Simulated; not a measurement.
In3N4⁻. Charge -1, multiplicity 5. Geometry B3LYP-D4/def2-SVPD; atoms count from 1.

```xyz
7

In    0.402    1.927    2.099
In   -2.274   -1.700   -0.496
In    1.995   -0.235   -1.716
N    -0.005   -0.002    0.007
N    -0.265   -0.593   -1.142
N     1.165    0.480    0.373
N    -1.017    0.122    0.874
```

In the def2 sets In takes a core potential; there is no spin–orbit coupling. The highest occupied level of the charge -1 quintet lies above zero (up to 0.52 eV). It is a level of α spin, whose loss leaves a quartet; that state wasn't run at this geometry and level. The electron is either unbound and held by the finite basis, or the level is raised by self-interaction error. At PBE0-D4/def2-TZVPD a singlet of charge -1 lies 4.37 eV below the quintet, each at its own geometry. The structure comes from a short search, and lower isomers may exist.

(1) Estimate the Mulliken populations from the PBE0/def2-TZVPD orbitals of the program.

(2) Where does the spin sit?

(3) And the Mayer bond orders between bonded heavy atoms (over 0.3)?

Results:

(1) 
```tsv
atom	charge (e)	spin (α − β)
In1	0.06	0.46
In2	0.05	0.48
In3	-0.13	1.45
N4	1.62	-0.13
N5	-0.82	0.43
N6	-0.82	0.42
N7	-0.96	0.90
```
Mulliken values and Mayer orders depend strongly on the basis. With diffuse functions, as here, like atoms can get unlike values, and bond orders come out low.

(2) Summed by element: In 2.39, N 1.61, of 4 unpaired in all. Largest on single atoms: In3 1.45, N7 0.90, In2 0.48.

(3) In1–N6 0.47 (2.38 Å); In2–N5 0.47 (2.38 Å); In3–N5 0.56 (2.36 Å); In3–N6 0.55 (2.36 Å); N4–N5 0.69 (1.32 Å); N4–N6 0.69 (1.32 Å); N4–N7 0.39 (1.34 Å). Values over 0.3 also appear between atoms too far apart for a bond (In1–In2 0.40 at 5.20 Å); they arise where an orbital or an unpaired electron spreads over both atoms.
